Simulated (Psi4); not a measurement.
C₈H₁₄Pt (SMILES [CH3][Pt+]([CH3])[CH3].c1cc[cH-]c1), singlet, at a GFN2-xTB geometry (such geometries of metal compounds can be far from the true shape) (core potentials on Pt); M06-2X/def2-SV(P) run with Psi4.

The Psi4 input:
```
memory 2 GB

molecule mol {
0 1
Pt    0.236652    0.079652    0.018836
C    -1.321984   -1.604204    0.383480
C    -1.307243   -1.305067   -1.006125
C    -1.773179    0.019824   -1.166935
C    -2.024230    0.560029    0.115034
C    -1.762915   -0.457212    1.072968
H    -1.157421   -2.578582    0.818400
H    -1.160582   -2.021231   -1.800463
H    -1.992630    0.501222   -2.108102
H    -2.514417    1.500500    0.316542
H    -1.993795   -0.402924    2.126246
C     1.040559    1.247351    1.517854
H     0.936607    0.693753    2.455238
H     0.443548    2.161362    1.577518
H     2.086195    1.525990    1.397798
C     1.226083    1.275378   -1.337561
H     0.655546    2.204187   -1.427209
H     1.213023    0.754023   -2.298942
H     2.257406    1.526323   -1.095482
C     1.937089   -1.084791    0.115941
H     1.940928   -1.733771   -0.763950
H     1.858534   -1.704454    1.013612
H     2.883127   -0.547068    0.151628
}

set {
  basis def2-sv(p)
  reference rks
  basis_guess sto-3g
}

energy('m06-2x')
print_variables()
```

What the program printed (banner, timings and long lists left out):

```
  //>>>>>>>>>>>>>>>>>>>>>>>>>>>>>>>>>>>//
  //      Guess SCF, STO-3G Basis      //
  //<<<<<<<<<<<<<<<<<<<<<<<<<<<<<<<<<<<//

Traceback (most recent call last):
  File "psi4", line 375, in <module>
  File "<string>", line 45, in <module>
  File "site-packages/psi4/driver/driver.py", line 533, in energy
  File "site-packages/psi4/driver/procrouting/proc.py", line 2760, in run_scf
  File "site-packages/psi4/driver/procrouting/proc.py", line 1905, in scf_helper
  File "site-packages/psi4/driver/p4util/python_helpers.py", line 229, in _core_wavefunction_build
  File "site-packages/psi4/driver/p4util/python_helpers.py", line 169, in _pybuild_basis
  File "site-packages/psi4/driver/qcdb/libmintsbasisset.py", line 722, in pyconstruct
  File "site-packages/psi4/driver/qcdb/libmintsbasisset.py", line 976, in construct

psi4.driver.qcdb.exceptions.BasisSetNotFound: BasisSet::construct: Unable to find a basis set for atom 1 for key BASIS among:
  Shell Entries: ['PT']
  Basis Sets: [('STO-3G', 'STO-3G', None)]
  File Path: tmp67da15oy, tmp67da15oy, basis
  Input Blocks:

Printing out the relevant lines from the Psithon --> Python processed input file:
    ""","mol")
    core.IO.set_default_namespace("mol")
    core.set_global_option("BASIS", "def2-sv(p)")
    core.set_global_option("REFERENCE", "rks")
    core.set_global_option("BASIS_GUESS", "sto-3g")
--> energy('m06-2x')
    print_variables()

!----------------------------------------------------------------------------------!
!                                                                                  !
!  BasisSet::construct: Unable to find a basis set for atom 1 for key BASIS among: !
!   Shell Entries: ['PT']                                                          !
!   Basis Sets: [('STO-3G', 'STO-3G', None)]                                       !
!   File Path: tmp67da15oy,  !
!     tmp67da15oy,           !
!     basis                                          !
!   Input Blocks:                                                                  !
!                                                                                  !
!----------------------------------------------------------------------------------!

QcdbException BasisSetNotFound: BasisSet::construct: Unable to find a basis set for atom 1 for key BASIS among:
  Shell Entries: ['PT']
  Basis Sets: [('STO-3G', 'STO-3G', None)]
  File Path: tmp67da15oy, tmp67da15oy, basis
  Input Blocks:
```

The program refused the input.
